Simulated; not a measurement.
`N[Si](N)(N)Cl` and `CC[Si](N)(N)Cl` differ in one atom or group.

PBE0-D4/def2-TZVP geometries, multiplicity 1. Each molecule was computed in one conformer, which needn't be the lowest.

| property | `N[Si](N)(N)Cl` |
| --- | --- |
| LUMO energy (PBE0/def2-TZVPP) / eV | 0.81 |
| HOMO energy (ωB97M-V/def2-TZVPP) / eV | -9.83 |
| HOMO–LUMO gap (PBE0/def2-TZVPP) / eV | 8.26 |
| size of the dipole moment (PBE/def2-TZVPP) / D | 1.45 |
| HOMO–LUMO gap (ωB97M-V/def2-TZVPP) / eV | 12.02 |
| LUMO energy (PBE/def2-TZVPP) / eV | -0.02 |

What does the change do to each property? (Estimate.)

The calculation gave: 
| property | `CC[Si](N)(N)Cl` | shift |
| --- | --- | --- |
| LUMO energy (PBE0/def2-TZVPP) / eV | 0.78 | -0.03 |
| HOMO energy (ωB97M-V/def2-TZVPP) / eV | -9.78 | 0.05 |
| HOMO–LUMO gap (PBE0/def2-TZVPP) / eV | 8.21 | -0.05 |
| size of the dipole moment (PBE/def2-TZVPP) / D | 2.08 | 0.63 |
| HOMO–LUMO gap (ωB97M-V/def2-TZVPP) / eV | 11.92 | -0.10 |
| LUMO energy (PBE/def2-TZVPP) / eV | -0.03 | -0.01 |

Dipoles are sizes alone; their direction can turn.

Positive LUMOs are unbound, so they and the gaps depend on the basis.

Wall-clock times of runs on species here (11 to 15 atoms): PBE0-D4/def2-TZVPP single point (2 runs), 2.5 to 4.3 s each on 2 to 4 threads, plus one NVIDIA H100 GPU for one of the runs; PBE0-D4/def2-TZVP vibrational analysis, 2.2 min on 4 threads. They ran on AMD EPYC 7R13 or Arm Neoverse V2. The hosts and some GPUs were shared with other jobs. The program was a development build.
